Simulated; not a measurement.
Born–Oppenheimer molecular dynamics of FGeH6N (9 atoms, charge 0, multiplicity 1). It starts at the highest image of a converged band. Of that band: Neighbouring images differ by up to 1.3 eV, so the band resolves the path poorly. A vibrational analysis at the climbing image gives one clearly imaginary mode, 1277i cm⁻¹: a first-order saddle point.

The calculation used RKS PBE-D4/def2-SVP.

```
ensemble                      : NVE (velocity Verlet)
time step                     : 0.5 fs
steps asked                   : 200
starting velocities drawn for : 100 K
seed                          : 8943
```

First frame:

```xyz
9
Properties=species:S:1:pos:R:3
Ge -0.280 0.008 -0.086
H -0.057 -0.997 1.600
H 0.918 0.879 0.352
F -0.953 1.030 -1.402
H -0.187 -1.351 -0.809
N -1.899 0.174 1.081
H -2.788 -0.148 0.670
H -2.038 1.116 1.473
H -1.099 -0.579 1.685
```

(1) How far do the bonds stretch over the last three quarters of this one trajectory? (Pairs bonded in most of those frames.)

Results:

(1) 
```csv
bond,mean (Å),spread (Å),shortest,longest
Ge1–H3,1.549,0.005,1.54,1.56
Ge1–F4,1.769,0.035,1.73,1.83
Ge1–H5,1.550,0.015,1.52,1.58
Ge1–N6,1.834,0.068,1.73,1.96
H2–H9,0.771,0.028,0.73,0.81
N6–H7,1.029,0.013,1.01,1.06
N6–H8,1.029,0.008,1.01,1.04
```

Mean temperature of the second half: 1186 K. The conserved energy stayed within 0.089 meV per atom of its start (net change -0.052 meV per atom), so the integration is sound. The kinetic energy rose, since the run started high on the potential surface and went downhill. It ends in pieces (FGeH4N + H2), so much of that is their flight and rotation, not heat. A run of 0.1 ps of so small a system gives no equilibrium averages. The orbitals stay closed-shell, which can raise the energy where a bond breaks towards radicals; this wasn't checked here.

The run took 4 min on 2 threads of Arm Neoverse V1 (shared host), peak memory 0.12 GiB.
